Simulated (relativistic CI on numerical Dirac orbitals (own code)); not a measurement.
One change at a time: Fl IV

Base calculation: Dirac-Coulomb-Breit CI, KLI orbitals optimised for each configuration, model QED (radiative potential, 1s self-energy scaled to tabulated hydrogen-like ionisation energies up to Z = 110 and extrapolated), valence Slater integrals scaled by 0.85, P86 correlation energy added to each configuration.

Configurations in the expansion (outside the closed core [Rn] 5f14): 6d10 7s, 6d9 7s2, 6d10 7p, 6d10 7d, 6d9 7s 7p, 6d9 7s 6f, 6d10 7f, 6d10 8s, 6d10 8p, 6d10 6f, 6d9 7s 8s. Double excitations out of closed p, d and f shells are left out; levels of such configurations are missing from the list, as are those of other unlisted configurations, and high levels can miss mixing partners.

The lowest level and the first level of each name with at least 55 % of one term (blank where a level has no safe partner in the second run):

```csv
Level,Base (cm⁻¹),Shift (cm⁻¹)
6d10 7s 2S_1/2,0.0,0.0
6d9 7s2 2D_5/2,22895.7,+143638.0
6d9 7s2 2D_3/2,55310.0,+111223.7
6d10 7p 2P°_1/2,82963.3,-32597.6
6d9 7s 7p 4F°_3/2,125257.5,+77060.5
6d9 7s 7p 4D°_1/2,141498.1,
6d9 7s 7p 4F°_9/2,151155.8,+51162.3
6d9 7s 7p 4D°_7/2,158450.1,
6d9 7s 7p 2P°_1/2,164589.1,
6d9 7s 7p 2F°_7/2,171396.5,
6d9 7s 7p 4P°_1/2,184594.4,
6d10 8s 2S_1/2,208754.1,-75705.5
6d9 7s 7p 2D°_3/2,209799.4,
6d10 7d 2D_3/2,220226.1,-99210.4
```

Correlation outside the listed configurations is missing or only estimated: errors of thousands of cm⁻¹ between configurations and terms are usual at this charge. Rates and lifetimes follow the computed energies and can be off by large factors. The fine structure of a lone outer electron comes out too small, for d and f at times inverted, and misplaced configurations move strength between like terms.

Problem. One thing was changed in a second run, which moved the levels as shown. Which?
A. Slater integrals left unscaled
B. non-relativistic limit
C. QED terms removed
D. configuration mixing switched off
E. Breit term removed
F. valence Slater integrals scaled by 0.75

Solution. B. Non-relativistic limit. Without relativity the fine structure collapses and s electrons lose their extra binding.

LS names give the leading component of a level, which can be under half, so a name can repeat, a term be missing and a line seem to break the LS rules.

Of two timed runs behind this, the shorter took 2 s of wall time and the longer 2.7 s, on one thread of Arm Neoverse N1. The hosts were shared with other jobs.
